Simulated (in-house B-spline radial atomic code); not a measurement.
Pa³³⁺: [Kr] 4d10 4f12

Level of theory: Dirac-Hartree-Fock, average of configuration, Fermi nucleus of rms radius 5.69952 fm; calculated with a B-spline radial code for spherical atoms.

Screening seen three ways: the hydrogenic charge with the same mean radius, Z_r = [3n² - l(l+1)]/(2<r>), the one with the same energy, Z_e = n√(-2ε), and Slater's rules. Values are occupation-weighted means over j. An effective charge above Z reflects the relativistic contraction of the inner shells.

```json
{"shell": "1s", "electrons": "2", "ε (eV)": "-114480", "<r> (bohr)": "0.01388", "Z_r": "108.08", "Z_e": "91.73", "Slater": "90.70"}
{"shell": "2s", "electrons": "2", "ε (eV)": "-22334", "<r> (bohr)": "0.05746", "Z_r": "104.43", "Z_e": "81.03", "Slater": "86.85"}
{"shell": "2p", "electrons": "6", "ε (eV)": "-19120", "<r> (bohr)": "0.05335", "Z_r": "93.72", "Z_e": "74.98", "Slater": "86.85"}
{"shell": "3s", "electrons": "2", "ε (eV)": "-6461.6", "<r> (bohr)": "0.1492", "Z_r": "90.50", "Z_e": "65.38", "Slater": "79.75"}
{"shell": "3p", "electrons": "6", "ε (eV)": "-5538.9", "<r> (bohr)": "0.1522", "Z_r": "82.10", "Z_e": "60.53", "Slater": "79.75"}
{"shell": "3d", "electrons": "10", "ε (eV)": "-4589.5", "<r> (bohr)": "0.1398", "Z_r": "75.09", "Z_e": "55.10", "Slater": "69.85"}
{"shell": "4s", "electrons": "2", "ε (eV)": "-2393.9", "<r> (bohr)": "0.3211", "Z_r": "74.74", "Z_e": "53.06", "Slater": "63.25"}
{"shell": "4p", "electrons": "6", "ε (eV)": "-2077.4", "<r> (bohr)": "0.34", "Z_r": "67.64", "Z_e": "49.43", "Slater": "63.25"}
{"shell": "4d", "electrons": "10", "ε (eV)": "-1713.6", "<r> (bohr)": "0.3505", "Z_r": "59.91", "Z_e": "44.89", "Slater": "51.85"}
{"shell": "4f", "electrons": "12", "ε (eV)": "-1355.1", "<r> (bohr)": "0.338", "Z_r": "53.26", "Z_e": "39.92", "Slater": "41.15"}
```

The least bound orbital is 4f7/2 at -1350 eV, while the most diffuse is 4d5/2 (<r> = 0.3543 bohr against 0.3398 bohr): energy order and size order differ.

Spin-orbit splittings of the orbital energies (j = l + 1/2 above j = l - 1/2 when positive): 2p 3633 eV, 3p 847.1 eV, 3d 171.8 eV, 4p 231.4 eV, 4d 44.07 eV, 4f 11.66 eV.

For the 1s electron the small component carries 12.4 % of the norm, the zero-frequency Breit interaction raises the level by 490.3 eV, self-energy by 334.9 eV, and vacuum polarisation lowers it by 82.21 eV.

The density falls to 0.001 bohr⁻³ at 1.095 bohr; Σ<r²> = 4.4793 bohr² gives, by the non-relativistic formula and without the paramagnetism of open shells, a Langevin diamagnetic susceptibility of -3.548×10⁻⁶ cm³/mol.

A run of the calculation behind this took 1 s of wall time on one thread (processor not recorded).
